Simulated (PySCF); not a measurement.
This PySCF input asks for the NMR shieldings of `InChI=1S/C6H10BBrO/c8-7-6-3-1-2-5(6)4-9-7/h5-6H,1-4H2/t5-,6-/m0/s1`; the geometry comes from GFN2-xTB.

```python
import basis_set_exchange as bse
import numpy as np
from pyscf import gto, dft
from pyscf.prop import nmr

atoms = """
Br    1.859505    2.269291   -2.184101
B     1.432461    0.968868   -0.903859
O     2.057295   -0.206836   -0.907751
C     1.581176   -1.074395    0.108290
C     0.454215   -0.357414    0.890703
C    -0.921452   -1.014591    0.715796
C    -1.530823   -0.308905   -0.493586
C    -1.124036    1.145865   -0.276057
C     0.324898    1.050573    0.244933
H     2.431403   -1.326741    0.748281
H     1.229767   -1.988342   -0.378900
H     0.728666   -0.303290    1.945083
H    -0.853057   -2.094423    0.589172
H    -1.532180   -0.814147    1.597317
H    -1.087292   -0.691555   -1.415111
H    -2.610556   -0.435399   -0.552853
H    -1.195419    1.744184   -1.184629
H    -1.766864    1.599517    0.480079
H     0.512489    1.846989    0.969731
"""
names = dict.fromkeys(["Br", "B", "O", "C", "H"], "pcSseg-1")
basis = {el: gto.basis.parse(bse.get_basis(n, elements=[el], fmt="nwchem")) for el, n in names.items()}
mol = gto.M(atom=atoms, basis=basis, charge=0, verbose=0)
mf = dft.RKS(mol, xc="PBE0")
mf.grids.level = 2
mf.grids.alignment = dft.numint.BLKSIZE   # the property module wants whole blocks of grid points
mf.conv_tol = 1e-9
mf.kernel()

calc = nmr.RKS(mf)   # GIAO
C = mf.mo_coeff
Co = C[:, mf.mo_occ > 0]
resp = mf.gen_response(singlet=True, hermi=2)
def vind(x):   # induced exchange potential for any number of trial vectors
    d = np.einsum("pi,xij,qj->xpq", C, 2 * x.reshape(-1, C.shape[1], Co.shape[1]), Co, optimize=True)
    return np.einsum("xpq,pi,qj->xij", resp(d - d.transpose(0, 2, 1)), C, Co, optimize=True).ravel()
mo1, _ = nmr.rhf.solve_mo1(calc, with_cphf=vind)
sigma = calc.kernel(mo1)
for i, s in enumerate(sigma):   # ppm
    w = np.linalg.eigvalsh((s + s.T) / 2)
    print("%2d %-2s iso %8.1f  s11 %8.1f  s22 %8.1f  s33 %8.1f" % (i, mol.atom_pure_symbol(i), w.mean(), *w))
```

Task: Give the expected output.

Result: 
```
 0 Br iso   2497.0  s11   2008.9  s22   2707.6  s33   2774.6
 1 B  iso     50.7  s11     31.4  s22     49.9  s33     71.0
 2 O  iso    105.4  s11   -102.3  s22    177.7  s33    240.9
 3 C  iso    100.5  s11     52.4  s22    100.6  s33    148.5
 4 C  iso    142.8  s11    114.4  s22    150.0  s33    164.2
 5 C  iso    147.3  s11    123.8  s22    154.1  s33    163.8
 6 C  iso    157.7  s11    134.1  s22    166.1  s33    173.0
 7 C  iso    153.8  s11    126.5  s22    163.6  s33    171.2
 8 C  iso    144.9  s11    118.2  s22    146.8  s33    169.6
 9 H  iso     26.8  s11     21.8  s22     26.6  s33     32.0
10 H  iso     27.7  s11     22.9  s22     28.1  s33     31.9
11 H  iso     28.9  s11     24.8  s22     26.2  s33     35.7
12 H  iso     30.2  s11     25.6  s22     27.7  s33     37.3
13 H  iso     30.0  s11     25.1  s22     27.3  s33     37.6
14 H  iso     30.6  s11     27.3  s22     28.4  s33     36.1
15 H  iso     30.0  s11     24.9  s22     26.8  s33     38.3
16 H  iso     29.7  s11     24.1  s22     29.5  s33     35.4
17 H  iso     30.0  s11     24.9  s22     27.5  s33     37.6
18 H  iso     29.5  s11     25.8  s22     27.2  s33     35.3
```

These numbers come from an equivalent density-fitted implementation of the same equations, which agrees with the script to about 0.01 ppm for H and up to a few tenths of a ppm for heavy atoms, so last digits may differ.

Relativistic effects, spin–orbit coupling among them, are left out; they matter for Br and for the light atoms bonded to it.

Size and cost of the density-fitted run: 227 basis functions, 53 s wall time on 1 thread of an Arm Neoverse V2, shared host; peak memory 0.95 GiB.
